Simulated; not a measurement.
Values are calculated unless marked as measured or tabulated.
Mc, 115 electrons, occupied as [Rn] 5f14 6d10 7s2 7p3 (a chosen configuration; the ground configuration is not known). Level of theory: scalar-relativistic Kohn-Sham, PBE, spin-polarised, spherical densities, finite nucleus; open shells are filled with parallel spins first (spin-orbit coupling, left out, can overturn this in heavy ions); Fermi nuclear charge, rms radius 6.1 fm (estimated from 0.836 A^(1/3) + 0.57 fm) (a radial shooting solver on a logarithmic mesh with Libxc functionals).

Normalised radial functions P(r) = r R(r), r in bohr:

r	6d up	7s up
0.001338	0.0001	0.0737
0.001858	0.0002	0.0802
0.002559	0.0004	0.0831
0.003524	0.0009	0.0801
0.004853	0.0021	0.0678
0.006683	0.0046	0.0428
0.009203	0.0101	0.0035
0.01267	0.0214	-0.0469
0.01745	0.0434	-0.0950
0.02423	0.0838	-0.1148
0.03337	0.1444	-0.0737
0.04595	0.2151	0.0332
0.06328	0.2529	0.1430
0.08714	0.1815	0.1293
0.12	-0.0423	-0.0584
0.1653	-0.2953	-0.2148
0.2276	-0.2795	-0.0484
0.3159	0.1370	0.2695
0.4351	0.4882	0.1428
0.5992	0.2255	-0.3292
0.8251	-0.4750	-0.3463
1.136	-0.9293	0.2508
1.565	-0.8465	0.7672
2.155	-0.4951	0.7617
2.968	-0.1967	0.4397
4.12	-0.0482	0.1479
5.673	-0.0069	0.0281
7.813	-0.0005	0.0026
10.76	0.0000	0.0001

6d up: eigenvalue -21.668 eV, 3 radial nodes at r = 0.114, 0.289, 0.669 bohr, <r> = 1.48 bohr, 90 % of the charge inside 2.19 bohr. 7s up: eigenvalue -18.758 eV, 6 radial nodes at r = 0.00943, 0.0422, 0.111, 0.238, 0.480, 1.01 bohr, <r> = 2.07 bohr, 90 % of the charge inside 2.99 bohr.

The calculation behind this took 0.42 s of wall time on one thread (processor not recorded).
